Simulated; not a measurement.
Total energies of Ni(3-Meacac)2 (C₁₂H₁₈NiO₄) from the program at PBE-D4/def2-TZVP, gas phase (1 Eh = 27.2114 eV = 2625.5 kJ/mol). The reference geometry is relaxed at PBE-D4/def2-SVP.

```xyz
35

Ni    0.045    0.029   -0.004
O     1.290   -0.254   -1.419
C     1.825   -1.357   -1.803
C     2.777   -1.208   -2.977
C     1.585   -2.631   -1.215
C     2.269   -3.873   -1.745
C     0.698   -2.770   -0.107
C     0.478   -4.142    0.497
O     0.040   -1.823    0.453
H     3.801   -1.549   -2.719
H     2.443   -1.804   -3.851
H     2.816   -0.142   -3.264
H     1.541   -4.649   -2.065
H     2.921   -4.352   -0.982
H     2.909   -3.658   -2.619
H    -0.223   -4.056    1.346
H     1.432   -4.584    0.852
H     0.061   -4.849   -0.251
O     0.401    1.284    1.385
C    -0.322    2.272    1.774
C     0.274    3.063    2.924
C    -1.580    2.635    1.212
C    -2.354    3.822    1.745
C    -2.141    1.893    0.132
C    -3.478    2.316   -0.441
O    -1.616    0.866   -0.428
H     0.447    4.122    2.645
H    -0.393    3.061    3.811
H     1.240    2.604    3.202
H    -3.356    3.531    2.129
H    -2.532    4.592    0.963
H    -1.830    4.326    2.575
H    -3.754    1.632   -1.263
H    -3.440    3.356   -0.827
H    -4.273    2.297    0.334
```

```csv
state,geometry,energy (Eh)
charge 0 triplet,reference,-2276.61719
charge 1 doublet,reference,-2276.36674
charge -1 doublet,reference,-2276.63798
charge 0 singlet,relaxed at PBE-D4/def2-SVP,-2276.64258
```

Single mean-field runs in def2-TZVP are fitted with def2-universal-jkfit.

Task: Work out the vertical ionisation energy to the doublet.

Result: E(charge 1 doublet) − E(charge 0 triplet) = -2276.36674 − (-2276.61719) = 0.25045 Eh = 6.82 eV. For comparison, −ε of the highest occupied level of the spin that leaves is 4.63 eV at this level, 2.19 eV less.

Task: Work out the vertical electron affinity, to the doublet.

Result: E(charge 0 triplet) − E(charge -1 doublet) = -2276.61719 − (-2276.63798) = 0.02079 Eh = 0.57 eV. The basis lacks diffuse functions, which makes affinities too small.

Task: Give the fundamental gap IE − EA, the Mulliken electronegativity (IE + EA)/2 and the hardness (IE − EA)/2.

Result: From the values in Eh: IE − EA = 0.25045 − 0.02079 = 0.22966 Eh = 6.25 eV; (IE + EA)/2 = 3.69 eV; (IE − EA)/2 = 3.12 eV.

Task: Which of the charge 0 states is lowest, and how far above it are the others?

Result: The singlet. triplet: -2276.61719 − (-2276.64258) = 0.02539 Eh = 66.7 kJ/mol.

At PBE-D4/def2-TZVP the charge 1 doublet is spin-contaminated (final ⟨S²⟩ up to 0.86, 0.75 for a pure state). At PBE-D4/def2-TZVP the gap within one spin of the charge 1 doublet nearly closes, so an electron or hole may be smeared out by delocalisation error. At PBE-D4/def2-TZVP the gap within one spin of the charge -1 doublet nearly closes, so an electron or hole may be smeared out by delocalisation error. At PBE-D4/def2-TZVP the highest occupied level of the charge -1 doublet lies above zero (up to 2.00 eV). By energy differences its removal costs 0.57 eV (vertical, to the charge 0 triplet, at PBE-D4/def2-TZVP), but a singlet of that charge lies lower, at -0.13 eV. The restricted singlet is unstable towards broken spin symmetry in Hartree–Fock (as tested in another run); at PBE-D4/def2-TZVP this wasn't settled.

Run times: 4 timed runs behind this (PBE-D4/def2-TZVP single point; inputs of 35 atoms) needed 4.3 to 15 s of wall time each, on one NVIDIA H100 GPU, with 2 threads of AMD EPYC 7R13. Launch command: `dft run in.yaml --threads 2 --pin off --events-out ev --progress --plain --max-ram 31744MiB --backend cuda --devices 0, --max-vram 18GiB`. The hosts and some GPUs were shared, and the program was a development build.
